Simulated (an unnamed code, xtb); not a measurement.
One start relaxed at several levels (xtb for GFN2-xTB, else the unnamed code in def2-TZVP; the unnamed code runs restricted): SiCl2(OH)2, start shape: square pyramidal with the centre at the apex.

```xyz
7

Si    -0.0566     0.6726     0.4635
Cl    -0.4414     1.5135    -1.4848
Cl    -2.1943     0.4123     0.3470
O     -0.2049    -1.0184     1.0381
H     -0.5047    -1.6538     0.3693
O      1.2517    -0.1034    -0.4841
H      2.1500     0.1770    -0.2488
```
Charge 0, spin multiplicity 1.

Bonds are judged by distance (1.2 times the sum of covalent radii, 1.32 for bridging hydrogen, 1.5 where pieces are held stiffly; atoms across a flat four-ring of two O, N, S or halogen bridges, and doubly bridged s-block atoms, are not joined).

| level | first stationary point | lowering from it (kcal/mol) | final structure | point group | Cl–Si bonds (Å) | O–Si bonds (Å) | O–H bonds (Å) | lowest mode (cm⁻¹) | rough cost (core-s, shared machine) |
|---|---|---|---|---|---|---|---|---|---|
| GFN2-xTB | minimum | 0.0 | same bonds, tetrahedral | C1 | 1.997 to 2.019 | 1.610 to 1.622 | 0.954 to 0.955 | 122 | - |
| B3LYP (VWN5)-D3(BJ) | minimum | 0.0 | same bonds, tetrahedral | C1 | 2.037 to 2.056 | 1.619 to 1.626 | 0.961 to 0.962 | 127 | 600 |
